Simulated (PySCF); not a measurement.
**Zero-point energy and free energy from harmonic frequencies**

System: the hydrogen cyanide cation HCN⁺ (linear, hydrogen on carbon), charge +1, doublet, at the geometry optimised at the base level (a state made from the parent by changing its charge; the spin is typed, not shown lowest). Level: PySCF with HF/cc-pVDZ, frequencies. Sums are taken with unrounded values, so a last digit can differ.

Electronic energy -92.445626 Eh; harmonic frequencies (cm⁻¹, unscaled): 786, 830, 2053, 3366. At 298.15 K and 1 atm the ideal-gas enthalpy is -92.426140 Eh and the entropy 49.52 cal/(mol K).

### Question
Work out the zero-point energy, the thermal part of the enthalpy and the Gibbs energy.

### Answer
The frequencies add up to 7036 cm⁻¹; half of that over 219474.6 cm⁻¹/Eh is 0.01603 Eh = 10.06 kcal/mol (the program: 10.06). H - E - ZPE = 2.17 kcal/mol comes from translation, rotation, pV and thermally filled vibrations (RT = 0.592 kcal/mol). TS = 298.15 × 49.52/1000 = 14.76 kcal/mol = 0.02353 Eh, so G = H - TS = -92.44967 Eh.
